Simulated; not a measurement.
Results of a calculation; reference values are marked as such.
Species: Bk IV. Configuration: [Rn] 5f8 (the NIST ground configuration). Level of theory: scalar-relativistic Kohn-Sham, LDA (Slater exchange, Perdew-Wang correlation), spin-polarised, spherical densities, point nucleus; open shells are filled with parallel spins first (spin-orbit coupling, left out, can overturn this in heavy ions) (a radial shooting solver on a logarithmic mesh with Libxc functionals).

Normalised radial functions P(r) = r R(r), r in bohr:

```
   r/bohr * 5d down, o 6s down (the largest magnitude, 1.3, reaches the edge; | marks zero, & curves that meet)
 0.000927                             * o
 0.001439                             * o
 0.002235                             *  o
  0.00347                             *  o
 0.005388                             *  o
   0.0083                             * o
  0.01289                             o*
  0.02001                           o | *
  0.03107                         o   |   *
  0.04824                           o |       *
  0.07491                             |   o      *
   0.1163                             |    o *
   0.1792                     *  o    |
   0.2782              *        o     |
   0.4319                             |     *    o
   0.6707                             |  o                       *
    1.041         o                   |                 *
    1.617             o               |   *
    2.511                         o   *
    3.867                             &
```

5d down: eigenvalue -148.69 eV, 2 radial nodes at r = 0.145, 0.392 bohr, <r> = 0.787 bohr, 90 % of the charge inside 1.14 bohr. 6s down: eigenvalue -80.987 eV, 5 radial nodes at r = 0.0139, 0.0580, 0.149, 0.327, 0.700 bohr, <r> = 1.32 bohr, 90 % of the charge inside 1.87 bohr.

Time and hardware: the run behind this took 0.2 s of wall time on one thread (processor not recorded).
